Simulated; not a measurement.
The input (input.yaml):

```yaml
crystal:
  periodic: [false, false, false]
  atoms:
    - { symbol: B, position_ang: [0.099787, -0.703309, 0.157643] }
    - { symbol: "N", position_ang: [0.017884, -0.273556, 1.486571] }
    - { symbol: H, position_ang: [-0.855587, -0.278276, 2.008899] }
    - { symbol: H, position_ang: [0.830321, 0.052055, 2.005927] }
    - { symbol: Cl, position_ang: [1.660978, -0.674532, -0.690917] }
    - { symbol: Cl, position_ang: [-1.359657, -1.266284, -0.685743] }
    - { symbol: H, position_ang: [-0.665323, 3.166445, 1.25383] }
    - { symbol: H, position_ang: [-0.518803, 2.431258, 1.194191] }
basis:
  gaussian: { orbitals: "6-31G*" }
hamiltonian:
  xc: pbe
  dispersion: d4
neb:
  order_check: false
  images: 7
  f_tol: 0.05
  max_iterations: 60
  spring: 0.1
  final_atoms:
    - { symbol: B, position_ang: [-0.01855788, 0.44465936, 0.05536671] }
    - { symbol: "N", position_ang: [-0.1694835, 0.33130336, 1.68290292] }
    - { symbol: H, position_ang: [-0.29263652, -0.65652441, 1.95181424] }
    - { symbol: H, position_ang: [0.67323777, 0.68981375, 2.15429291] }
    - { symbol: Cl, position_ang: [1.4970653, -0.55188907, -0.32135761] }
    - { symbol: Cl, position_ang: [-1.59793853, -0.27675857, -0.59059249] }
    - { symbol: H, position_ang: [0.10853676, 1.61453562, -0.21405775] }
    - { symbol: H, position_ang: [-0.9906234, 0.85866095, 2.01203207] }
  initial_path:
    images:
      - { positions_ang: [[0.099787, -0.703309, 0.157643], [0.017884, -0.273556, 1.486571], [-0.855587, -0.278276, 2.008899], [0.830321, 0.052055, 2.005927], [1.660978, -0.674532, -0.690917], [-1.359657, -1.266284, -0.685743], [-0.665323, 3.166445, 1.25383], [-0.518803, 2.431258, 1.194191]] }
      - { positions_ang: [[0.07786807, -0.55777865, 0.1323086], [0.01022171, -0.16480407, 1.59867843], [-0.8656017, -0.21691147, 2.12881107], [0.83680002, 0.16739234, 2.11183735], [1.65446828, -0.56856243, -0.72900652], [-1.41633371, -1.01681564, -0.73512175], [-0.60707978, 2.69413719, 1.01916399], [-0.4807429, 2.11714373, 1.20372983]] }
      - { positions_ang: [[0.05594914, -0.4122483, 0.10697419], [0.00255943, -0.05605213, 1.71078586], [-0.87561639, -0.15554694, 2.24872314], [0.84327903, 0.28272968, 2.21774771], [1.64795855, -0.46259285, -0.76709604], [-1.47301042, -0.76734727, -0.7845005], [-0.54883655, 2.22182938, 0.78449798], [-0.44268279, 1.80302945, 1.21326866]] }
      - { positions_ang: [[0.03403021, -0.26671796, 0.08163979], [-0.00510286, 0.0526998, 1.82289329], [-0.88563109, -0.09418241, 2.36863521], [0.84975805, 0.39806702, 2.32365806], [1.64144883, -0.35662328, -0.80518556], [-1.52968713, -0.51787891, -0.83387925], [-0.49059333, 1.74952157, 0.54983197], [-0.40462269, 1.48891518, 1.22280749]] }
      - { positions_ang: [[0.01211128, -0.12118761, 0.05630539], [-0.01276514, 0.16145173, 1.93500072], [-0.89564578, -0.03281789, 2.48854728], [0.85623707, 0.51340436, 2.42956841], [1.6349391, -0.25065371, -0.84327508], [-1.58636383, -0.26841054, -0.883258], [-0.43235011, 1.27721376, 0.31516596], [-0.36656259, 1.1748009, 1.23234632]] }
      - { positions_ang: [[0.00444399, 0.02027414, 0.05607072], [-0.05194473, 0.20391464, 1.87197627], [-0.74489346, -0.18874452, 2.35436402], [0.81048725, 0.55750671, 2.36074954], [1.60047065, -0.32596255, -0.71279572], [-1.58925751, -0.27049755, -0.81009162], [-0.29712839, 1.36154422, 0.18286003], [-0.52257779, 1.09576591, 1.42726776]] }
      - { positions_ang: [[-0.0032233, 0.16173588, 0.05583605], [-0.09112432, 0.24637755, 1.80895182], [-0.59414115, -0.34467115, 2.22018076], [0.76473742, 0.60160906, 2.29193066], [1.5660022, -0.40127139, -0.58231635], [-1.59215118, -0.27258456, -0.73692524], [-0.16190668, 1.44587469, 0.05055411], [-0.67859299, 1.01673093, 1.6221892]] }
      - { positions_ang: [[-0.01089059, 0.30319762, 0.05560138], [-0.13030391, 0.28884046, 1.74592737], [-0.44338883, -0.50059778, 2.0859975], [0.7189876, 0.6457114, 2.22311179], [1.53153375, -0.47658023, -0.45183698], [-1.59504486, -0.27467156, -0.66375887], [-0.02668496, 1.53020515, -0.08175182], [-0.8346082, 0.93769594, 1.81711064]] }
      - { positions_ang: [[-0.01855788, 0.44465936, 0.05536671], [-0.1694835, 0.33130336, 1.68290292], [-0.29263652, -0.65652441, 1.95181424], [0.67323777, 0.68981375, 2.15429291], [1.4970653, -0.55188907, -0.32135761], [-1.59793853, -0.27675857, -0.59059249], [0.10853676, 1.61453562, -0.21405775], [-0.9906234, 0.85866095, 2.01203207]] }
```

Run as:

```bash
$ dft run input.yaml --threads 1 --pin off --max-ram 2048MiB --backend cpu --events-out ev --progress --plain --runs-dir out
```

Hardware: 1 thread of Intel(R) Xeon(R) Platinum 8488C (Sapphire Rapids) (shared host).

Q: Roughly how long does this run take, and how much memory?

A: 2.9 min, with a peak of 0.14 GiB, for 15 band iterations.
